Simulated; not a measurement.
Values are calculated unless marked as measured or tabulated.
Coulomb parameter of the 3d shell of the manganese ion Mn+ in the model configuration [Ar] 3d3 4s1 4p2, as a second difference U = [E(n + 0.5) + E(n - 0.5) - 2 E(n)] / (0.5)^2 with all orbitals relaxed. "Bare": the charge of the atom changes with n. "Screened": the 4p shell takes up the change at fixed total charge, which measures U(3d,3d) + U(4p,4p) - 2 U(3d,4p). Code: a radial shooting solver on a logarithmic mesh with Libxc functionals. Model: scalar-relativistic Kohn-Sham, r2SCAN, spin-unpolarised, spherical densities, finite nucleus; meta-GGA in the generalised Kohn-Sham scheme; Fermi nuclear charge, rms radius 3.7057 fm. Estimate both.

Answer. U(bare) = 16.151 eV, U(screened by 4p) = 6.010 eV, against the Slater integral F0(3d,3d) = 24.853 eV with frozen orbitals.

Timing: 5 timed runs behind this took 0.08 to 0.09 s of wall time each (median 0.08 s), on one thread (processor not recorded).
